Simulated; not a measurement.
(1E)-1-chloro-1-fluorobuta-1,3-diene (C4H4ClF), SMILES C=C/C=C(\F)Cl.

The structure is a stationary point at r2SCAN-D4/def2-SVP. The values are those of a single conformer.

Two levels are set side by side: PBE/def2-SVPD and CAM-B3LYP/def2-SVPD. Energy differences of separate SCF runs at the same geometry; the states with an electron removed or added have multiplicity 2 and 2. Differences are taken from unrounded values.

```csv
quantity,CAM-B3LYP,PBE,PBE minus CAM-B3LYP
vertical ionisation energy (eV),8.85,8.63,-0.22
vertical singlet–triplet gap (eV),3.05,2.98,-0.07
```
